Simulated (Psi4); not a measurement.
thallium atom (Tl), doublet (core potentials on Tl).

Here is a job for Psi4.
```
memory 2 GB

molecule {
0 2
  Tl    0.00000000    0.00000000    0.00000000
}

set basis def2-sv(p)
set reference uhf

energy('scf')
print_variables()
```

Question: What does this run give for the number of basis functions and <S^2>?

Answer: 
```yaml
number_of_basis_functions: 26
"<S^2>": 0.758
```

These values belong to the state on which the SCF converged, which isn't shown to be the lowest.
